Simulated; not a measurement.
Program: an electronic-structure code. Geometries: PBE0-D4/def2-TZVP. ΔE: electronic, gas phase. CBS: MP2 limit from def2 TZ/QZ plus the TZ coupled-cluster correction, frozen cores. Each species was taken in one conformer, which may not be the lowest.

Reaction (formal exchange of groups at the Si–Si bond): `OB(F)[SiH2][SiH3]` + `F[C]1=C[CH2][AlH]1` → `F[C]1=C([SiH3])[CH2][AlH]1` + `OB(F)[SiH3]`

`OB(F)[SiH2][SiH3]`:

Z-matrix (Å, degrees):
```
Si
Si 1 2.342
B 1 2.028 2 109.1
H 1 1.488 2 109.1 3 -121.3
H 1 1.489 2 108.6 3 120.1
H 2 1.488 1 110.1 3 60.5
H 2 1.488 1 111.0 3 -179.2
H 2 1.488 1 110.0 3 -58.9
F 3 1.338 1 120.2 2 82.3
O 3 1.348 1 120.9 2 -95.6
H 10 0.965 3 113.4 1 177.8
```

`F[C]1=C[CH2][AlH]1`:

```xyz
9

F    -1.010   -2.372   -0.334
C    -0.629   -1.120   -0.070
C     0.521   -0.585   -0.524
C     0.702    0.854   -0.073
Al   -1.035    0.545    0.803
H     1.244   -1.118   -1.145
H     0.758    1.559   -0.906
H     1.591    0.999    0.547
H    -2.142    1.236    1.703
```

`F[C]1=C([SiH3])[CH2][AlH]1`:

```xyz
12

F    -2.030    0.304   -1.461
C    -1.088    0.744   -0.624
C    -0.122   -0.048   -0.111
Si    0.137   -1.874   -0.415
C     0.801    0.760    0.811
Al   -0.383    2.257    0.341
H     0.075   -2.588    0.889
H    -0.877   -2.438   -1.339
H     1.497   -2.076   -0.983
H     0.803    0.386    1.839
H     1.837    0.774    0.462
H    -0.650    3.800    0.591
```

`OB(F)[SiH3]`:

Cartesian coordinates in Å:
```
O -0.233 -1.889 0.544
B -0.734 -0.709 0.123
F -2.051 -0.674 -0.054
Si 0.362 0.969 -0.248
H 0.719 -1.885 0.663
H -0.081 2.087 0.626
H 1.807 0.711 0.014
H 0.210 1.389 -1.667
```

```
                     species  CCSD(T)/CBS(def2) energy (Eh)
         `OB(F)[SiH2][SiH3]`                     -781.62746
        `F[C]1=C[CH2][AlH]1`                     -458.30915
`F[C]1=C([SiH3])[CH2][AlH]1`                     -748.59284
               `OB(F)[SiH3]`                     -491.34397
```

Problem. Work out ΔE.

Solution. ΔE = (-748.59284) + (-491.34397) − (-781.62746) − (-458.30915) = -0.00020 Eh = -0.5 kJ/mol.

Largest T1 diagnostic among the species: 0.014.

The D4 term adds −4.1 kJ/mol with B3LYP and −2.1 kJ/mol with PBE0; it sums over pairs of atoms, weighted by their polarisabilities, and B3LYP, whose exchange is more repulsive, gets the larger term.

B3LYP here is the variant with VWN-RPA as its local correlation; programs differ in this.

Wall-clock times of runs on species here (8 to 12 atoms): PBE0-D4/def2-TZVP relaxation (4 runs), 29 s to 2 min each on 2 to 4 threads; PBE0-D4/def2-TZVP vibrational analysis (2 runs), 69 s to 3.2 min each on 2 threads. They ran on various Arm Neoverse and Intel Xeon processors. The hosts were shared, and the program was a development build.
